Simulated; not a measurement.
Results of a calculation; reference values are marked as such.
Task: The mean radii <r> (bohr) of the occupied orbitals of an atom or ion are listed with their occupations. Code: a radial shooting solver on a logarithmic mesh with Libxc functionals. Model: Dirac Kohn-Sham, PBE, spin-unpolarised, spherical densities, finite nucleus; Fermi nuclear charge, rms radius of each element as measured or else 0.836 A^(1/3) + 0.57 fm.

orbital  occ.      <r>
1s1/2       2  0.01366
2s1/2       2  0.05656
2p1/2       2  0.04577
2p3/2       4  0.05599
3s1/2       2   0.1472
3p1/2       2   0.1382
3p3/2       4   0.1566
3d3/2       4   0.1351
3d5/2       6   0.1405
4s1/2       2   0.3201
4p1/2       2   0.3183
4p3/2       4   0.3548
4d3/2       4   0.3515
4d5/2       6   0.3625
4f5/2       6   0.3518
4f7/2       8   0.3572
5s1/2       2   0.6664
5p1/2       2   0.6924
5p3/2       4   0.7692
5d3/2       4   0.8556
5d5/2       6   0.8816
6s1/2       2    1.397
6p1/2       2    1.515
6p3/2       4    1.677

Name the element and its charge. Open shells, if any, fill j = l - 1/2 first.

Result: Z = 92, uranium, charge +6: U6+ in [Rn]. The 1s radius gives Z: for a bare nucleus <r> = (2 gamma + 1)/(2Z) with gamma = sqrt(1 - (Z/c)^2), 0.01349 bohr for Z = 92, and screening makes it slightly larger (0.01366 here). The occupations add up to 86, and the charge is Z minus that.

Run time: the run behind this needed 0.18 s on one thread (processor not recorded).
